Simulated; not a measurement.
Results of a calculation; reference values are marked as such.
Species: Sg2+. Configuration: [Rn] 5f14 6d3 6f1 (not the ground configuration).

Level of theory: Dirac Kohn-Sham, PBE, spin-unpolarised, spherical densities, finite nucleus; open shells fill j = l - 1/2 first; Fermi nuclear charge, rms radius 5.97 fm (estimated from 0.836 A^(1/3) + 0.57 fm) (a radial shooting solver on a logarithmic mesh with Libxc functionals).

Energy parts (eV):
part                       energy
total                 -1108703.99
kinetic                1495407.24
electron-nucleus      -2987725.60
Hartree                 400707.97
exchange-correlation    -17093.60

Orbitals (lengths in bohr, moments of r in powers of bohr):
| orbital | occ. | eigenvalue (eV) | <1/r> |
|---|---|---|---|
| 1s1/2 | 2 | -165137.8 | 162.6 |
| 2s1/2 | 2 | -32692.84 | 42.71 |
| 2p1/2 | 2 | -31762.02 | 42.99 |
| 2p3/2 | 4 | -23791.30 | 26.91 |
| 3s1/2 | 2 | -8629.668 | 15.19 |
| 3p1/2 | 2 | -8184.243 | 15.16 |
| 3p3/2 | 4 | -6281.611 | 10.88 |
| 3d3/2 | 4 | -5583.358 | 10.79 |
| 3d5/2 | 6 | -5236.504 | 10.07 |
| 4s1/2 | 2 | -2395.113 | 6.495 |
| 4p1/2 | 2 | -2181.952 | 6.403 |
| 4p3/2 | 4 | -1652.194 | 4.944 |
| 4d3/2 | 4 | -1318.458 | 4.774 |
| 4d5/2 | 6 | -1228.154 | 4.522 |
| 4f5/2 | 6 | -788.7941 | 4.298 |
| 4f7/2 | 8 | -762.8828 | 4.203 |
| 5s1/2 | 2 | -596.3111 | 2.978 |
| 5p1/2 | 2 | -504.4950 | 2.871 |
| 5p3/2 | 4 | -360.1428 | 2.304 |
| 5d3/2 | 4 | -226.1354 | 2.091 |
| 5d5/2 | 6 | -205.1564 | 1.987 |
| 6s1/2 | 2 | -111.2771 | 1.267 |
| 6p1/2 | 2 | -81.4938 | 1.149 |
| 6p3/2 | 4 | -56.2265 | 0.9075 |
| 5f5/2 | 6 | -52.7653 | 1.542 |
| 5f7/2 | 8 | -49.0600 | 1.499 |
| 6d3/2 | 3 | -24.2133 | 0.6525 |
| 6d5/2 | 0 | -22.3863 | 0.6133 |
| 6f5/2 | 1 | -6.3720 | 0.2216 |
| 6f7/2 | 0 | -6.3420 | 0.2196 |

The highest occupied level is 6f5/2 at -6.372 eV. The configuration is held as typed, so some empty levels lie below it. Summed over all electrons, <r^2> = 83.75 bohr^2, which gives a Langevin (diamagnetic) susceptibility term of -66.3 x 10^-6 cm^3/mol.

Run time: the calculation behind this took 0.24 s on one thread (processor not recorded).
